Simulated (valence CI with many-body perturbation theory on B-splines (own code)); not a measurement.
**Rg XXIX: electric-dipole lines**

Level of theory: configuration interaction combined with many-body perturbation theory (CI+MBPT): five valence electrons over a frozen Dirac-Fock core [Xe] 4f14 5d10, a basis of 7 s, 7 p, 7 d, 7 f, 4 g, 2 h functions for each j, with the one-electron correlation potential Σ1 (screened to all orders), the two-electron term Σ2, the three-electron term Σ3, Breit, model QED; selected single and double excitations, second order for the rest, scaled by the run's own slope (own B-spline code, finite nucleus).

The last digits are not significant, and no measured levels were compared; by estimate large intervals hold to a few tenths of a per cent, small ones and those within an open d or f shell to about a per cent. Among the levels kept, up to 1000 cm⁻¹ of a level comes from second order outside the variational space, and about a tenth of that is noise between levels of different J, which matters for small intervals. The start configuration was taken from a lighter ion of the sequence.

Lines 1 to 50 of 539 in falling wavelength, among levels below 24.633 eV, chosen from the strongest by gf and those to the six lowest levels. Wavelengths and rates use the calculated energies. Electric multipoles are in the length gauge, E1 and E2 with the static RPA response of the core. Weak lines are less certain than strong ones. Lines between different terms over intervals too small for the method are left out, as are lines whose strength nearly cancels. Where a level lies close to another of its J and parity, the split of strength between their lines is uncertain. The highest levels of a list are the least certain.

Levels are named by their leading jj configuration (3d3/2^4 stands for four electrons in 3d with j = 3/2), which in mixed levels can hold well under half, so a name can repeat and another be missing. Letters in brackets count levels of one name in rising energy.

```tsv
λ vac (nm)	Upper	Lower	A (s⁻¹)	S (a.u.)
1372	(5f5/2^4 5f7/2) J=11/2 [b]	(5f5/2^3 5f7/2 6s) J=9/2 [c]	6.24e+01	9.56e-04
1019	(5f5/2^2 5f7/2^2 6s) J=15/2 [e]	(5f5/2^3 5f7/2^2) J=13/2 [d]	1.13e+02	9.43e-04
1007	(5f5/2^3 5f7/2^2) J=13/2 [d]	(5f5/2^2 5f7/2^2 6s) J=13/2 [d]	8.85e+01	6.25e-04
879.9	(5f5/2^2 5f7/2 6s^2) J=11/2 [b]	(5f5/2^3 5f7/2 6s) J=13/2 [c]	1.18e+02	4.77e-04
829.9	(5f5/2^2 5f7/2^2 6s) J=13/2 [f]	(5f5/2^3 5f7/2^2) J=15/2 [c]	1.30e+02	5.13e-04
774.9	(5f5/2^4 5f7/2) J=11/2 [b]	(5f5/2^3 5f7/2 6s) J=11/2 [c]	3.70e+02	1.02e-03
733.1	(5f5/2^3 5f7/2^2) J=11/2 [c]	(5f5/2^2 5f7/2^2 6s) J=11/2 [c]	2.56e+02	5.97e-04
689.9	(5f5/2^2 5f7/2^3) J=17/2	(5f5/2^2 5f7/2^2 6s) J=17/2 [d]	2.31e+02	6.74e-04
654.5	(5f5/2^3 5f7/2^2) J=5/2 [d]	(5f5/2^2 5f7/2^2 6s) J=5/2 [b]	8.60e+02	7.14e-04
651.7	(5f5/2^2 5f7/2^3) J=15/2 [b]	(5f5/2^2 5f7/2^2 6s) J=17/2 [d]	1.70e+02	3.72e-04
626.3	(5f5/2^4 6s) J=3/2	(5f5/2^5) J=5/2	7.24e+02	3.51e-04
624.4	(5f5/2^3 5f7/2 6s) J=5/2 [e]	(5f5/2^4 5f7/2) J=3/2 [b]	4.43e+02	3.19e-04
582.4	(5f5/2^3 5f7/2 6s) J=13/2 [c]	(5f5/2^4 5f7/2) J=11/2 [b]	4.13e+02	5.63e-04
575.6	(5f5/2^2 5f7/2^2 6s) J=13/2 [g]	(5f5/2 5f7/2^2 6s^2) J=15/2	2.49e+02	3.29e-04
573.5	(5f5/2^2 5f7/2^2 6s) J=9/2 [i]	(5f5/2^3 5f7/2^2) J=11/2 [e]	6.46e+02	6.01e-04
544.8	(5f5/2^2 5f7/2^2 6s) J=21/2	(5f5/2^3 5f7/2^2) J=21/2	7.06e+02	1.24e-03
537.7	(5f5/2^3 5f7/2 6s) J=5/2 [f]	(5f5/2^2 5f7/2 6s^2) J=7/2 [b]	6.63e+02	3.05e-04
523.7	(5f5/2^3 6s^2) J=9/2	(5f5/2^4 6s) J=9/2	8.90e+01	6.31e-05
523.3	(5f5/2^2 5f7/2^2 6s) J=13/2 [f]	(5f5/2^3 5f7/2^2) J=11/2 [c]	3.54e+02	3.50e-04
517.6	(5f5/2^2 5f7/2^2 6s) J=13/2 [h]	(5f5/2 5f7/2^2 6s^2) J=11/2 [a]	5.77e+02	5.53e-04
517.2	(5f5/2^3 5f7/2 6s) J=11/2 [c]	(5f5/2^4 5f7/2) J=9/2 [a]	4.47e+02	3.66e-04
515.2	(5f5/2^3 5f7/2 6s) J=7/2 [d]	(5f5/2^4 5f7/2) J=9/2 [b]	1.18e+03	6.35e-04
514.1	(5f5/2^2 5f7/2^3) J=13/2	(5f5/2^2 5f7/2^2 6s) J=15/2 [d]	2.98e+02	2.79e-04
506.0	(5f5/2^2 5f7/2^2 6s) J=3/2 [d]	(5f5/2^3 5f7/2^2) J=5/2 [b]	1.11e+03	2.83e-04
495.2	(5f5/2^2 5f7/2^2 6s) J=21/2	(5f5/2^3 5f7/2^2) J=19/2	5.11e+02	6.73e-04
488.6	(5f5/2^2 5f7/2^3) J=11/2	(5f5/2^2 5f7/2^2 6s) J=13/2 [d]	5.75e+02	3.98e-04
487.2	(5f5/2^3 5f7/2^2) J=13/2 [d]	(5f5/2^2 5f7/2^2 6s) J=11/2 [d]	4.11e+02	3.28e-04
484.4	(5f5/2^4 6s) J=5/2	(5f5/2^5) J=5/2	8.16e+02	2.75e-04
476.6	(5f5/2^3 5f7/2 6s) J=7/2 [e]	(5f5/2^4 5f7/2) J=5/2 [b]	7.57e+02	3.24e-04
474.7	(5f5/2^2 5f7/2^2 6s) J=13/2 [g]	(5f5/2^3 5f7/2^2) J=13/2 [d]	6.22e+02	4.60e-04
472.2	(5f5/2^4 5f7/2) J=5/2 [b]	(5f5/2^3 5f7/2 6s) J=5/2 [b]	1.99e+03	6.19e-04
468.5	(5f5/2^3 5f7/2^2) J=9/2 [g]	(5f5/2^2 5f7/2^2 6s) J=11/2 [h]	9.64e+02	4.89e-04
463.1	(5f5/2^2 5f7/2^2 6s) J=15/2 [c]	(5f5/2^3 5f7/2^2) J=17/2 [a]	3.51e+02	2.75e-04
462.2	(5f5/2^2 5f7/2^2 6s) J=17/2 [b]	(5f5/2^2 5f7/2 6s^2) J=15/2	4.61e+02	4.05e-04
457.8	(5f5/2^2 5f7/2^2 6s) J=15/2 [f]	(5f5/2^3 5f7/2^2) J=13/2 [d]	9.08e+02	6.88e-04
440.2	(5f5/2^2 5f7/2 6s^2) J=7/2 [b]	(5f5/2^3 5f7/2 6s) J=9/2 [d]	8.99e+02	3.03e-04
430.5	(5f5/2^2 5f7/2^2 6s) J=13/2 [f]	(5f5/2^3 5f7/2^2) J=13/2 [b]	3.95e+02	2.18e-04
429.8	(5f5/2^2 5f7/2^2 6s) J=17/2 [d]	(5f5/2^3 5f7/2^2) J=15/2 [c]	1.69e+03	1.19e-03
427.3	(5f5/2^4 5f7/2) J=11/2 [a]	(5f5/2^3 5f7/2 6s) J=9/2 [a]	5.28e+02	2.44e-04
421.5	(5f5/2^3 5f7/2 6s) J=9/2 [a]	(5f5/2^3 6s^2) J=9/2	1.54e+02	5.68e-05
411.9	(5f5/2 5f7/2^2 6s^2) J=11/2 [a]	(5f5/2^2 5f7/2^2 6s) J=13/2 [c]	5.98e+02	2.47e-04
406.0	(5f5/2^2 5f7/2 6s^2) J=7/2 [b]	(5f5/2^3 5f7/2 6s) J=9/2 [c]	8.13e+02	2.15e-04
402.6	(5f5/2^2 5f7/2^2 6s) J=11/2 [e]	(5f5/2^2 5f7/2 6s^2) J=11/2 [b]	5.45e+02	2.11e-04
401.0	(5f5/2^2 5f7/2^2 6s) J=17/2 [c]	(5f5/2^3 5f7/2^2) J=17/2 [a]	6.17e+02	3.53e-04
400.7	(5f5/2^3 5f7/2 6s) J=9/2 [c]	(5f5/2^4 5f7/2) J=9/2 [a]	1.24e+03	3.92e-04
399.4	(5f5/2^3 5f7/2^2) J=9/2 [f]	(5f5/2^2 5f7/2^2 6s) J=7/2 [d]	9.47e+02	2.98e-04
398.8	(5f5/2^3 5f7/2^2) J=5/2 [e]	(5f5/2^3 5f7/2 6s) J=3/2 [e]	1.24e+03	2.32e-04
398.3	(5f5/2 5f7/2^2 6s^2) J=11/2 [b]	(5f5/2^2 5f7/2^2 6s) J=9/2 [f]	7.60e+02	2.85e-04
391.8	(5f5/2^3 5f7/2^2) J=13/2 [b]	(5f5/2^2 5f7/2^2 6s) J=11/2 [a]	4.78e+02	1.99e-04
388.4	(5f5/2^2 5f7/2^2 6s) J=11/2 [j]	(5f5/2 5f7/2^2 6s^2) J=9/2 [a]	9.20e+02	3.19e-04
```

Run time: the run behind this took 22 min of wall time on one thread of Intel Xeon at 2.3 GHz. The host was shared, so the time is rough.
